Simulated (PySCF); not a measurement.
A species of formula C3H10OSi4 has this rotational fingerprint, computed with PBE0/pcSseg-1 in PySCF (dipole) on a GFN2-xTB geometry, gas phase:

| Item | Value |
| --- | --- |
| Rotational constants | A = 1139, B = 803.1, C = 638.0 MHz |
| Dipole components | \|μa\| = 0.89 D, \|μb\| = 0.39 D, \|μc\| = 0.42 D |
| Inertial defect | -280.76 u·Å² |
| κ | -0.34 |

Question: Which structure is it? (One computed conformer of each.)
A. `[CH:1]#[C:2][Si@@H:3]1[SiH2:4][SiH2:5][Si@H:6]1[O:7][CH3:8]` with Si5–Si6–O7–C8 -71°, C2–Si3–Si4–Si5 -105°, Si3–Si4–Si5–Si6 -5°, Si4–Si5–Si6–O7 -95°, C2–Si3–Si6–Si5 106°
B. `[CH:1]#[C:2][Si@@:3]1([CH3:4])[SiH2:5][SiH2:6][Si@H:7]1[OH:8]` with Si6–Si7–O8–H 58°
C. `[CH2:1]=[C:2]([CH:3]=[O:4])[SiH:5]1[SiH2:6][SiH2:7][SiH2:8]1` with C1–C2–C3–O4 180°, C1–C2–Si5–Si6 -132°
D. `[CH2:1]=[CH:2][Si:3]1([CH:4]=[O:5])[SiH2:6][SiH2:7][SiH2:8]1` with C1–C2–Si3–C4 177°, C2–Si3–C4–O5 180°
E. `[CH3:1][C:2]#[C:3][Si@H:4]1[SiH2:5][Si@@H:6]([OH:7])[SiH2:8]1` with Si5–Si6–O7–H 52°

Answer: B. It is C#C[Si@@]1(C)[SiH2][SiH2][Si@H]1O, an asymmetric top, point group C1. The candidates at the same level (rigid rotor, commonest isotopes):

```tsv
SMILES	A (MHz)	B (MHz)	C (MHz)	μa (D)	μb (D)	μc (D)	Δ (u·Å²)	point group	rotor
C#C[Si@@]1(C)[SiH2][SiH2][Si@H]1O	1139	803.1	638.0	0.89	0.39	0.42	-280.76	C1	asymmetric top
CC#C[Si@H]1[SiH2][Si@@H](O)[SiH2]1	1438	516.8	505.2	1.98	0.01	1.10	-328.98	–	–
C#C[Si@@H]1[SiH2][SiH2][Si@H]1OC	1264	738.9	565.4	1.22	0.19	0.70	-189.98	C1	asymmetric top
C=C[Si]1(C=O)[SiH2][SiH2][SiH2]1	1111	786.1	696.6	1.78	2.16	0.07	-372.09	near Cs	asymmetric top
C=C(C=O)[SiH]1[SiH2][SiH2][SiH2]1	1514	791.7	750.8	3.42	0.00	0.50	-299.08	Cs	asymmetric top
```

`CC#C[Si@H]1[SiH2][Si@@H](O)[SiH2]1` has B 36 % too low; `C#C[Si@@H]1[SiH2][SiH2][Si@H]1OC` has C 11 % too low; `C=C[Si]1(C=O)[SiH2][SiH2][SiH2]1` has C 9 % too high; `C=C(C=O)[SiH]1[SiH2][SiH2][SiH2]1` has A 33 % too high. No structure here is proved a minimum.

Cost: 5 timed runs behind this (PBE0/pcSseg-1 NMR shielding; inputs of 18 atoms) took 42 s to 2.8 min of wall time each (median 55 s), on one thread of various Intel Xeon processors. The hosts were shared, so the times are rough.
